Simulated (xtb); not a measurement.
H2Al2F4O2, singlet, geometry from GFN2-xTB (such geometries of metal compounds can be far from the true shape); GFN1-xTB with ALPB(toluene) run with xtb 6.7.1.

The xtb input:
```
$ xtb mol.xyz --gfn 1 --alpb toluene --json

# file mol.xyz
10

Al     1.32132977     0.15155111    -0.00433583
Al    -1.32132977    -0.15155111     0.00433583
O     -0.13922534     1.21389574     0.00107476
H     -0.24817498     2.16381979     0.00191581
F      2.10252765     0.23987799     1.43125688
F      2.09292364     0.24132309    -1.44502389
O      0.13922534    -1.21389574    -0.00107476
H      0.24817498    -2.16381979    -0.00191581
F     -2.09292364    -0.24132309     1.44502389
F     -2.10252765    -0.23987799    -1.43125688
```

Q: Write the output that xtb gives for this input, abridged.

A: 
```
   ID    Z sym.   atoms
    1   13 Al     1, 2
    2    8 O      3, 7
    3    1 H      4, 8
    4    9 F      5, 6, 9, 10

           -------------------------------------------------
          |                Calculation Setup                |
           -------------------------------------------------

           -------------------------------------------------
          |                 G F N 1 - x T B                 |
           -------------------------------------------------

      * Solvation model:               ALPB
        Solvent                        toluene
        Parameter file                 internal GFN1-xTB/ALPB
        Dielectric constant                2.3741E+00
        Reference state                gsolv [1 M gas/solution]
        Free energy shift                  3.5550E-03 Eh       2.2308E+00 kcal/mol
        Temperature                        2.9815E+02 K
        Density                            8.6700E-01 kg/L
        Solvent mass                       9.2140E+01 g/mol
        Interaction kernel             P16
        Born radius scaling (c1)           1.4996E+00
        Born radii integrator          GBOBC
        Born offset                        0.0000E+00 a0       0.0000E+00 AA
        H-bond correction              false
        Ion screening                  false
        Surface tension                    1.0000E-05 Eh       1.5569E+01 dyn/cm
        Grid points                               230 per atom

          ...................................................
          :                      SETUP                      :
          :.................................................:
          :  # basis functions                  48          :
          :  # atomic orbitals                  46          :
          :  # shells                           22          :
          :  # electrons                        48          :
          :  # halogen bonds                     0          :
          :  max. iterations                   250          :
          :  Hamiltonian                  GFN1-xTB          :
          :  restarted?                      false          :
          :  GBSA solvation                   true          :
          :  PC potential                    false          :
          :  electronic temp.          300.0000000     K    :
          :  accuracy                    1.0000000          :
          :  -> integral cutoff          0.2500000E+02      :
[...]
         :: total energy             -34.086844564173 Eh    ::
[...]
       ...                                ...                  ...
        46                          1.3284411              36.1487
      -------------------------------------------------------------
                  HL-Gap            0.2081216 Eh            5.6633 eV
             Fermi-level           -0.3957841 Eh          -10.7698 eV

  Mulliken/CM5 charges         n(s)   n(p)   n(d)
     1Al    0.82952  0.80207   0.567  1.077  0.527
     2Al    0.82952  0.80207   0.567  1.077  0.527
     3O    -0.53255 -0.72125   1.645  4.888  0.000
     4H     0.38947  0.57266   0.611  0.000  0.000
     5F    -0.34322 -0.32674   1.774  5.569  0.000
     6F    -0.34322 -0.32674   1.774  5.569  0.000
     7O    -0.53255 -0.72125   1.645  4.888  0.000
     8H     0.38947  0.57266   0.611  0.000  0.000
     9F    -0.34322 -0.32674   1.774  5.569  0.000
    10F    -0.34322 -0.32674   1.774  5.569  0.000

Wiberg/Mayer (AO) data.
largest (>0.10) Wiberg bond orders for each atom

 ---------------------------------------------------------------------------
     #   Z sym  total        # sym  WBO       # sym  WBO       # sym  WBO
 ---------------------------------------------------------------------------
     1  13 Al   3.565 --     6 F    1.061     5 F    1.061     7 O    0.665
                             3 O    0.665
     2  13 Al   3.565 --     9 F    1.061    10 F    1.061     3 O    0.665
                             7 O    0.665
     3   8 O    2.267 --     4 H    0.824     2 Al   0.665     1 Al   0.665
     4   1 H    0.846 --     3 O    0.824
     5   9 F    1.151 --     1 Al   1.061
     6   9 F    1.151 --     1 Al   1.061
     7   8 O    2.267 --     8 H    0.824     1 Al   0.665     2 Al   0.665
     8   1 H    0.846 --     7 O    0.824
     9   9 F    1.151 --     2 Al   1.061
    10   9 F    1.151 --     2 Al   1.061
 ---------------------------------------------------------------------------

Topologies differ in total number of bonds
Writing topology from bond orders to xtbtopo.mol

 dipole moment from electron density (au)
     X       Y       Z
   0.0000  -0.0000  -0.0000  total (Debye):    0.000

           -------------------------------------------------
          | TOTAL ENERGY              -34.086844564173 Eh   |
          | GRADIENT NORM               0.025028034031 Eh/α |
          | HOMO-LUMO GAP               5.663277837664 eV   |
           -------------------------------------------------

normal termination of xtb
```
